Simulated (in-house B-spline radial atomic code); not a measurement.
Orbital energies and mean radii along the 83-electron series, configuration [Xe] 4f14 5d10 6s2 6p3. The effective charge is n√(-2ε), a non-relativistic measure. Computed with a B-spline radial code for spherical atoms: Dirac-Hartree-Fock, average of the configuration, finite nuclei.

```json
{"ion": "Bi", "Z": "83", "energy of 6s1/2 (Eh)": "-0.68619", "mean radius of 6s1/2 (bohr)": "2.2429", "energy of 6p1/2 (Eh)": "-0.33848", "mean radius of 6p1/2 (bohr)": "2.7802", "effective charge of 6s1/2": "7.0289"}
{"ion": "Po+", "Z": "84", "energy of 6s1/2 (Eh)": "-1.0929", "mean radius of 6s1/2 (bohr)": "2.0664", "energy of 6p1/2 (Eh)": "-0.69228", "mean radius of 6p1/2 (bohr)": "2.4363", "effective charge of 6s1/2": "8.8706"}
{"ion": "At2+", "Z": "85", "energy of 6s1/2 (Eh)": "?", "mean radius of 6s1/2 (bohr)": "?", "energy of 6p1/2 (Eh)": "?", "mean radius of 6p1/2 (bohr)": "?", "effective charge of 6s1/2": "?"}
{"ion": "Rn3+", "Z": "86", "energy of 6s1/2 (Eh)": "-2.078", "mean radius of 6s1/2 (bohr)": "1.807", "energy of 6p1/2 (Eh)": "-1.571", "mean radius of 6p1/2 (bohr)": "2.0319", "effective charge of 6s1/2": "12.232"}
{"ion": "Fr4+", "Z": "87", "energy of 6s1/2 (Eh)": "-2.643", "mean radius of 6s1/2 (bohr)": "1.7075", "energy of 6p1/2 (Eh)": "-2.0834", "mean radius of 6p1/2 (bohr)": "1.8941", "effective charge of 6s1/2": "13.795"}
{"ion": "Ra5+", "Z": "88", "energy of 6s1/2 (Eh)": "-3.2523", "mean radius of 6s1/2 (bohr)": "1.6215", "energy of 6p1/2 (Eh)": "-2.6403", "mean radius of 6p1/2 (bohr)": "1.7799", "effective charge of 6s1/2": "15.302"}
{"ion": "Ac6+", "Z": "89", "energy of 6s1/2 (Eh)": "?", "mean radius of 6s1/2 (bohr)": "?", "energy of 6p1/2 (Eh)": "?", "mean radius of 6p1/2 (bohr)": "?", "effective charge of 6s1/2": "?"}
{"ion": "Th7+", "Z": "90", "energy of 6s1/2 (Eh)": "-4.5976", "mean radius of 6s1/2 (bohr)": "1.4787", "energy of 6p1/2 (Eh)": "-3.8815", "mean radius of 6p1/2 (bohr)": "1.5986", "effective charge of 6s1/2": "18.194"}
{"ion": "Pa8+", "Z": "91", "energy of 6s1/2 (Eh)": "?", "mean radius of 6s1/2 (bohr)": "?", "energy of 6p1/2 (Eh)": "?", "mean radius of 6p1/2 (bohr)": "?", "effective charge of 6s1/2": "?"}
{"ion": "U9+", "Z": "92", "energy of 6s1/2 (Eh)": "-6.1058", "mean radius of 6s1/2 (bohr)": "1.3634", "energy of 6p1/2 (Eh)": "-5.2856", "mean radius of 6p1/2 (bohr)": "1.4581", "effective charge of 6s1/2": "20.967"}
```

**Question.** Fill in the row of At2+.

**Answer.** energy of 6s1/2 (Eh): -1.5598; mean radius of 6s1/2 (bohr): 1.9243; energy of 6p1/2 (Eh): -1.1059; mean radius of 6p1/2 (bohr): 2.2051; effective charge of 6s1/2: 10.598.

**Question.** Fill in the row of Ac6+.

**Answer.** energy of 6s1/2 (Eh): -3.9042; mean radius of 6s1/2 (bohr): 1.5459; energy of 6p1/2 (Eh): -3.2401; mean radius of 6p1/2 (bohr): 1.6828; effective charge of 6s1/2: 16.766.

**Question.** Fill in the row of Pa8+.

**Answer.** energy of 6s1/2 (Eh): -5.3318; mean radius of 6s1/2 (bohr): 1.4182; energy of 6p1/2 (Eh): -4.5635; mean radius of 6p1/2 (bohr): 1.5243; effective charge of 6s1/2: 19.593.

**Question.** How does the screening of 6s1/2 change?

**Answer.** Z less the effective charge goes from 75.97 at Z = 83 to 71.03 at Z = 92; as the effective charge is taken from the energy by the non-relativistic formula, relativistic binding enters this too.

Time and hardware: 10 timed runs behind this took 1.5 to 2 s of wall time each (median 1.7 s), on one thread (processor not recorded).
